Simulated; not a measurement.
Start from `S[SiH]1CC1` and change one atom or group to get `Cl[SiH2][SiH]1CC1`.

PBE0-D4/def2-TZVP geometries, multiplicity 1. Each molecule was computed in one conformer, which needn't be the lowest.

| property | `S[SiH]1CC1` |
| --- | --- |
| HOMO energy (ωB97M-V/def2-TZVPP) / eV | -9.05 |
| HOMO–LUMO gap (PBE/def2-TZVPP) / eV | 5.07 |
| size of the dipole moment (PBE/def2-TZVPP) / D | 0.96 |
| size of the dipole moment (B3LYP/def2-TZVPP) / D | 0.95 |
| HOMO energy (PBE0/def2-TZVPP) / eV | -6.91 |
| size of the dipole moment (ωB97M-V/def2-TZVPP) / D | 0.94 |

(1) Give the same properties after the change, and the shifts. (An estimate is asked.)

## Answers

(1) The program gave:
| property | `Cl[SiH2][SiH]1CC1` | shift |
| --- | --- | --- |
| HOMO energy (ωB97M-V/def2-TZVPP) / eV | -9.11 | -0.06 |
| HOMO–LUMO gap (PBE/def2-TZVPP) / eV | 4.40 | -0.67 |
| size of the dipole moment (PBE/def2-TZVPP) / D | 1.15 | 0.19 |
| size of the dipole moment (B3LYP/def2-TZVPP) / D | 1.27 | 0.32 |
| HOMO energy (PBE0/def2-TZVPP) / eV | -6.98 | -0.07 |
| size of the dipole moment (ωB97M-V/def2-TZVPP) / D | 1.27 | 0.33 |

With PBE0 the HOMO falls by 0.07 eV and the LUMO falls by 0.83 eV, so the gap narrows by about 0.76 eV. PBE moves the HOMO by -0.12 eV and ωB97M-V by -0.06 eV. Dipoles are sizes alone; their direction can turn.

B3LYP here is the variant with VWN-RPA as its local correlation; programs differ in this.

Positive LUMOs are unbound, so they and the gaps depend on the basis.

Wall-clock times of runs on species here (10 to 12 atoms): PBE0-D4/def2-TZVPP single point (2 runs), 2.2 to 4 s each on 2 to 4 threads; B97M-V/def2-TZVPP single point, 10 s on 2 threads; PBE0-D4/def2-TZVP relaxation (2 runs), 19 to 37 s each on 2 to 4 threads; PBE0-D4/def2-TZVP vibrational analysis, 2.9 min on 2 threads. They ran on Intel Xeon 6975P-C or Intel Xeon at 2.6 GHz. The hosts were shared, so the times are rough. The program was a development build.
